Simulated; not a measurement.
`B[CH](B)[AlH2]` + `C=CCN[SiH3]` → `BN([SiH3])CC=C` + `B[CH2][AlH2]`  (ligand exchange at a B–C bond)

Isolated molecules relaxed with PBE0-D4/def2-TZVP; ΔE leaves out vibrations. CCSD(T)/CBS adds triple-zeta CCSD(T) − MP2 to the extrapolated MP2 energy (def2 sets, frozen cores). DFT in def2-TZVPP. Each species was taken in one conformer, which may not be the lowest. Close contacts that the SMILES don't draw, and that count in the energies: H···Al 2.01 Å in `B[CH](B)[AlH2]`.

| level | ΔE (eV) |
| --- | --- |
| PBE-D4 | -0.77 |
| r2SCAN0 | -0.80 |
| CCSD/def2-SVP | -1.08 |
| MP2/def2-TZVPP | -0.94 |

(1) What does CCSD(T)/CBS give? (An estimate is asked.)

Largest T1 diagnostic among the species: 0.014.

## Answers

(1) The program gave: -0.90 eV. The listed levels differ from it by 0.13, 0.10, -0.18, -0.04 eV.

At CCSD(T), def2-SVP lies −0.16 eV from the extrapolated value and def2-TZVPP −0.04 eV. From BLYP to BHLYP (50 % exact exchange), in def2-TZVPP and without D4, ΔE moves by −0.03 eV.

CCSD(T)/CBS has its own doubt, a few kJ/mol and more with outer-core shells, so smaller differences from it don't rank the levels.

Wall-clock times of runs on species here (9 to 16 atoms): PBE-D4/def2-TZVPP single point (4 runs), 1.9 to 3.7 s each; CCSD(T)/def2-TZVPP single point (4 runs), 22 s to 7.7 min each. They ran on 2 to 4 threads of various AMD EPYC and Arm Neoverse processors (where recorded). Some hosts were shared, so the times are rough. The program was a development build.
